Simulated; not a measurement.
Es2+, configuration [Rn] 5f10.5 7s0.5 (fractional occupations, a model configuration).

Method: scalar-relativistic Kohn-Sham, SOGGA, spin-polarised, spherical densities, finite nucleus; open shells are filled with parallel spins first (spin-orbit coupling, left out, can overturn this in heavy ions); Fermi nuclear charge, rms radius 5.85 fm (estimated from 0.836 A^(1/3) + 0.57 fm); computed with a radial shooting solver on a logarithmic mesh with Libxc functionals.

Energy parts (eV):
part                       energy
total                  -919341.42
kinetic                1117048.60
electron-nucleus      -2359007.14
Hartree                 337067.55
exchange-correlation    -14450.43

Orbitals (lengths in bohr, moments of r in powers of bohr; r(max) is where P^2 peaks; r(90%) holds 90 % of the orbital's charge):
orbital  occ.  eigenvalue (eV)    r(max)  r(90%)      <r^2>       <r^4>
1s up       1        -138961.2  0.007068  0.0228  0.0002115   1.313e-07
1s down     1        -138961.2  0.007068  0.0228  0.0002115   1.313e-07
2s up       1        -26757.47   0.04298  0.0802   0.003127  0.00001730
2s down     1        -26757.45   0.04298  0.0802   0.003127  0.00001730
2p up       3        -21617.63   0.03757  0.0799   0.002917  0.00001708
2p down     3        -21617.61   0.03757  0.0799   0.002917  0.00001708
3s up       1        -6924.007    0.1223   0.195    0.02006   0.0006083
3s down     1        -6923.529    0.1223   0.195    0.02006   0.0006083
3p up       3        -5520.901    0.1270   0.207    0.02219   0.0007707
3p down     3        -5520.395    0.1270   0.207    0.02219   0.0007706
3d up       5        -4436.329    0.1042   0.195    0.01861   0.0006017
3d down     5        -4435.924    0.1042   0.195    0.01861   0.0006016
4s up       1        -1849.123    0.2713   0.406    0.09112     0.01184
4s down     1        -1848.799    0.2713   0.406    0.09112     0.01184
4p up       3        -1392.050    0.2936   0.446     0.1086     0.01712
4p down     3        -1391.768    0.2937   0.446     0.1086     0.01711
4d up       5        -979.0969    0.2961   0.472     0.1175     0.02106
4d down     5        -978.7823    0.2961   0.472     0.1175     0.02104
4f up       7        -558.7411    0.2535   0.476     0.1117     0.02166
4f down     7        -558.2667    0.2535   0.476     0.1117     0.02162
5s up       1        -436.8313    0.5533   0.814     0.3736      0.1947
5s down     1        -435.3744    0.5529   0.813     0.3728      0.1939
5p up       3        -290.7336    0.6190   0.930     0.4817      0.3297
5p down     3        -288.8998    0.6183   0.929     0.4805      0.3282
5d up       5        -150.1841    0.6909    1.10     0.6518      0.6383
5d down     5        -148.0670    0.6899    1.10     0.6507      0.6371
6s up       1         -76.0603     1.160    1.80      1.797       4.648
6s down     1         -74.1827     1.162    1.81      1.814       4.741
6p up       3         -41.8853     1.408    2.31      2.865       12.33
6p down     3         -40.4704     1.415    2.32      2.905       12.69
5f up       7         -22.8228    0.8450    1.78      1.514       4.891
5f down   3.5         -20.7663    0.8444    1.81      1.562       5.342
7s up     0.5         -16.6158     2.852    4.57      11.37       187.2
7s down     0         -15.7439     2.877    4.56      11.38       187.1
6d up       0         -14.6279     2.051    3.87      7.501       95.10
6d down     0         -13.6956     2.067    3.89      7.603       97.18
7p up       0         -10.8233     3.797    6.01      19.78       561.0

The highest occupied level is 7s up at -16.616 eV. The spin density at the nucleus is 189.0 e/bohr^3 (1s 0.6, 2s -2.5, 3s -15.4, 4s 13.2, 5s -52.1, 6s 42.4, 7s 202.6). Summed over all electrons, <r^2> = 56.77 bohr^2, which gives a Langevin (diamagnetic) susceptibility term of -45 x 10^-6 cm^3/mol. The density falls to 0.001 e/bohr^3 at r = 3.86 bohr. The electron density at the nucleus is 1.254e+07 e/bohr^3 (large components only).

Time and hardware: the calculation behind this needed 0.42 s (wall time) on one thread (processor not recorded).
